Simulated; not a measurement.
Results of a calculation; reference values are marked as such.
Orbital eigenvalues (eV) of the dubnium ion Db+, [Rn] 5f14 6d2 7s2, at several levels of relativity; Dirac values are averaged over j with weights 2j + 1. Spin-unpolarised spherical Kohn-Sham, PBE, point nucleus unless stated (finite: rms radius 5.9599 fm), a radial shooting solver on a logarithmic mesh with Libxc functionals. A level marked "c x" has the speed of light scaled by that factor and shares open shells by 2j + 1; other Dirac levels either fill j = l - 1/2 first or share by 2j + 1.

shell	non-rel.	scalar-rel.	scalar-rel., finite nucleus	Dirac, 2j+1 shares	change of magnitude, last against first (%)
4p	-1519.9	-1703.3	-1703.7	-1751.6	+15.25
4d	-1216.5	-1211.5	-1211.8	-1205.2	-0.92
4f	-790.36	-730.54	-730.83	-725.47	-8.21
5s	-386.14	-562.42	-559.53	-558.64	+44.67
5p	-318.14	-362.70	-362.85	-376.29	+18.28
5d	-196.07	-189.95	-190.07	-188.76	-3.73
6s	-61.929	-93.193	-92.613	-92.468	+49.31
5f	-46.482	-32.236	-32.314	-31.712	-31.78
6p	-42.122	-45.542	-45.599	-48.243	+14.53
6d	-13.616	-10.613	-10.644	-10.638	-21.87
7s	-10.560	-13.422	-13.368	-13.417	+27.06
7p (empty)	-6.9160	-6.6185	-6.6335	-6.8850	-0.45

Timing: 4 timed runs behind this needed 0.18 to 0.3 s of wall time each, on one thread (processor not recorded).
